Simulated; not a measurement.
`F[BH][GeH2][SH]` + `OC(F)(F)F` → `FBOC(F)(F)F` + `[SH][GeH3]`  (cleavage of the B–Ge bond)

Program: an electronic-structure code. Geometries: PBE0-D4/def2-TZVP. ΔE: electronic, gas phase. CBS: MP2 limit from def2 TZ/QZ plus the TZ coupled-cluster correction, frozen cores. DFT in def2-TZVPP. B3LYP here is the variant with VWN-RPA as its local correlation; programs differ in this. HSE06 is defined as in plane-wave codes. For Ge outer-core shells are correlated without core-valence functions, which leaves a few kJ/mol of doubt a bond. Scalar relativity is left out up to krypton. Each species was taken in one conformer, which may not be the lowest.

```
             level  ΔE (kJ/mol)  difference from CCSD(T)/CBS
       LDA (SPW92)       -143.7                         -0.3
            PBE-D4       -131.8                         11.6
           BLYP-D4       -139.4                          4.0
            B97M-V       -154.2                        -10.8
          B3LYP-D4       -145.1                         -1.7
        r2SCAN0-D4       -148.7                         -5.3
          HSE06-D4       -138.4                          5.0
          BHLYP-D4       -153.3                         -9.9
      CAM-B3LYP-D4       -152.7                         -9.3
           ωB97X-V       -146.1                         -2.7
           ωB97M-V       -148.3                         -4.9
            B2PLYP       -148.4                         -5.0
          PBE-QIDH       -146.1                         -2.7
               PBE       -132.4                         11.0
            revPBE       -128.4                         15.0
              BLYP       -140.1                          3.3
            r2SCAN       -145.8                         -2.4
              PBE0       -139.2                          4.2
             B3LYP       -146.2                         -2.8
           r2SCANh       -147.1                         -3.7
           r2SCAN0       -148.9                         -5.5
             BHLYP       -155.5                        -12.1
         CAM-B3LYP       -153.5                        -10.1
           LC-ωPBE       -144.0                         -0.6
RPA@PBE/def2-TZVPP       -143.3                          0.1
       HF/def2-SVP       -172.8                        -29.4
      MP2/def2-SVP       -168.3                        -24.9
     CCSD/def2-SVP       -166.0                        -22.6
  CCSD(T)/def2-SVP       -165.5                        -22.1
     HF/def2-TZVPP       -164.4                        -21.0
    MP2/def2-TZVPP       -148.0                         -4.6
SCS-MP2/def2-TZVPP       -149.3                         -5.9
   CCSD/def2-TZVPP       -148.1                         -4.7
CCSD(T)/def2-TZVPP       -146.2                         -2.8
     HF/def2-QZVPP       -166.6                        -23.2
    MP2/def2-QZVPP       -147.2                         -3.8
SCS-MP2/def2-QZVPP       -149.1                         -5.7
      HF/CBS(def2)       -167.0                        -23.6
     MP2/CBS(def2)       -145.2                         -1.8
    CCSD/CBS(def2)       -145.3                         -1.9
       CCSD(T)/CBS       -143.4                            0
```

Problem. What do rigid-rotor, harmonic-oscillator terms from PBE0-D4/def2-TZVP frequencies (298.15 K, 1 bar) make of the CCSD(T)/CBS value? (An estimate is asked.)

Solution. The program gave: ΔZPE = -3.6 kJ/mol, ΔH = -148.3 kJ/mol, ΔS = -17 J/(mol·K), ΔG = -143.1 kJ/mol. Modes under 50 cm⁻¹ make the entropy rough.

Largest T1 diagnostic among the species: 0.013.

Leaving LDA and LC-ωPBE aside and taking each functional with its dispersion term where it has one, the values, not all of them listed here, spread over 23.6 kJ/mol, from B97M-V to revPBE-D4. LDA lies −11.3 kJ/mol from PBE without D4. From PBE to PBE0 (25 % exact exchange), in def2-TZVPP and without D4, ΔE moves by −6.8 kJ/mol. At CCSD(T), def2-SVP lies −22.0 kJ/mol from the extrapolated value and def2-TZVPP −2.8 kJ/mol.

CCSD(T)/CBS has its own doubt, a few kJ/mol and more with outer-core shells, so smaller differences from it don't rank the levels.

Wall times of runs on species here (6 to 8 atoms): revPBE-D4/def2-TZVPP single point (4 runs), 1.2 to 1.6 s each on 2 to 4 threads; PBE0-D4/def2-TZVPP single point (4 runs), 1.6 to 2.4 s each on 2 to 4 threads; LC-wPBE/def2-TZVPP single point, 2.1 s on 4 threads; CCSD(T)/def2-SVP single point (4 runs), 1.1 to 5.5 s each on 2 to 4 threads; MP2/def2-QZVPP single point (4 runs), 7.5 to 14 s each on 2 to 4 threads; PBE0-D4/def2-TZVP vibrational analysis (4 runs), 33 to 83 s each on 2 to 4 threads. The processor was Intel Xeon Platinum 8488C (where recorded). Some hosts were shared, and the program was a development build.
